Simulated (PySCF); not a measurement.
Someone meant to run CASSCF(8,6)/STO-3G (PySCF) on C$_{4}$H$_{14}$GeN$_{2}$, singlet, geometry from GFN2-xTB.

The PySCF input:
```python
from pyscf import gto, scf, mcscf
import numpy

mol = gto.Mole()
mol.atom = '''
    C     1.878759   -0.392576    1.456295
    N     1.330300    0.095595    0.212150
    C     2.195984   -0.213879   -0.904089
    Ge   -0.497917    0.073247   -0.063764
    C    -1.298215   -1.682107   -0.583362
    C    -1.341791    0.824399    1.585028
    N    -0.662516    1.139355   -1.547267
    H     1.202243   -0.151688    2.273435
    H     2.047369   -1.478623    1.448074
    H     2.840978    0.093097    1.647103
    H     2.394633   -1.290314   -0.995938
    H     1.727738    0.136822   -1.820529
    H     3.155593    0.296471   -0.776664
    H    -1.122613   -2.430036    0.183948
    H    -2.369463   -1.585826   -0.726588
    H    -0.857162   -2.028014   -1.512958
    H    -0.786897    1.689253    1.935837
    H    -1.380696    0.091162    2.383007
    H    -2.359699    1.135530    1.367528
    H    -0.236099    2.051289   -1.457746
    H    -1.605481    1.267311   -1.885469
'''
mol.basis = 'sto-3g'
mol.charge = 0
mol.spin = 0
mol.verbose = 4
mol.build()

mf = scf.RHF(mol)
mf.kernel()
mc = mcscf.CASSCF(mf, 6, 8)
mc.fix_spin_(ss=0.0)
mc.max_cycle_macro = 1
mc.kernel()
occ = numpy.linalg.eigvalsh(mc.fcisolver.make_rdm1(mc.ci, mc.ncas, mc.nelecas))[::-1]
ss = mc.fcisolver.spin_square(mc.ci, mc.ncas, mc.nelecas)[0]
print('natural occupations', occ.round(4), ' <S^2>', round(ss, 4))
```

The log (banner, timings and long lists left out):

```
******** <class 'pyscf.mcscf.mc1step.CASSCF'> ********
CAS (4e+4e, 6o), ncore = 38, nvir = 18
max_cycle_macro = 1
max_cycle_micro = 4
conv_tol = 1e-07
conv_tol_grad = None
orbital rotation max_stepsize = 0.02
orbital rotation threshold for CI restart = 0.01
augmented hessian ah_max_cycle = 30
augmented hessian ah_conv_tol = 1e-12
augmented hessian ah_linear dependence = 1e-14
augmented hessian ah_level shift = 1e-08
augmented hessian ah_start_tol = 2.5
augmented hessian ah_start_cycle = 3
augmented hessian ah_grad_trust_region = 3
kf_trust_region = 3
kf_interval = 4
ci_response_space = 4
ci_grad_trust_region = 3
with_dep4 0
natorb = False
canonicalization = True
sorting_mo_energy = False
ao2mo_level = 2
internal_rotation = False
******** <class 'pyscf.fci.addons.SpinPenaltyFCISolver'> ********
max. cycles = 50
conv_tol = 1e-08
davidson only = True
linear dependence = 1e-12
level shift = 0.001
max iter space = 12
nroots = 1
pspace_size = 400
spin = None
CASCI E = -2317.08797455029  S^2 = 0.0000000
Set conv_tol_grad to 0.000316228
macro iter   1 ( 21 JK    4 micro), CASSCF E = -2317.09378598985  dE = -5.81143955e-03  S^2 = 0.0000000
               |grad[o]|=0.0114  |grad[c]|=0.0858  |ddm|=0.0427  |maxRot[o]|=0.259
1-step CASSCF not converged,   1 macro ( 21 JK   4 micro) steps
CASSCF canonicalization
Density matrix diagonal elements [1.99590844 1.99267429 1.99702594 1.99446767 0.01350554 0.00641812]
CASSCF energy = -2317.09378598985
CASCI E = -2317.09378598985  E(CI) = -11.7068354785956  S^2 = 0.0000000
natural occupations [1.9997 1.9981 1.9936 1.9891 0.0138 0.0057]  <S^2> 0.0
```

Problem. Why isn't this the intended calculation, and what should change?

Solution. max_cycle_macro is too small. The run doesn't converge: `1-step CASSCF not converged,   1 macro ( 21 JK   4 micro) steps`. Mend: leave the default.
```diff
 mc.fix_spin_(ss=0.0)
-mc.max_cycle_macro = 1
 mc.kernel()
```
The mended run converges to -2317.10890 Eh.
